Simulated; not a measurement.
Results of a calculation; reference values are marked as such.
The nuclear charge of the radium ion Ra+ is varied continuously with 87 electrons held in [Rn] 7s1. Code: a radial shooting solver on a logarithmic mesh with Libxc functionals. Model: scalar-relativistic Kohn-Sham, PBE, spin-polarised, spherical densities, point nucleus; open shells are filled with parallel spins first (spin-orbit coupling, left out, can overturn this in heavy ions). By the Hellmann-Feynman theorem dE/dZ = E(electron-nucleus)/Z, the electronic potential at the nucleus. The scalar-relativistic energy here is not variational (the density holds large components alone), so the two differ by a part that grows with Z.

Z     E (hartree)  E(electron-nucleus)/Z (hartree)  HOMO  e(HOMO) (eV)  <r> HOMO (bohr)
87.6  -24686.2846                         -708.573    7s        -5.541            4.625
87.8  -24829.9286                         -711.210    7s        -6.733            4.438
88    -24974.1165                         -713.852    7s        -7.983            4.276
88.2  -25118.8495                         -716.499    7s        -9.287            4.133
88.4  -25264.1288                         -719.152    7s       -10.643            4.005
88.6  -25409.9557                         -721.810    7s       -12.048            3.890
88.8  -25556.3313                         -724.474    7s       -13.500            3.785
89    -25703.2571                         -727.144    7s       -14.999            3.689

The central difference of E at Z = 88 is -722.302 hartree, to compare with the third column; the second derivative is -13.6 hartree.

Cost: 8 timed runs behind this needed 0.38 to 0.54 s of wall time each (median 0.43 s), on one thread (processor not recorded).
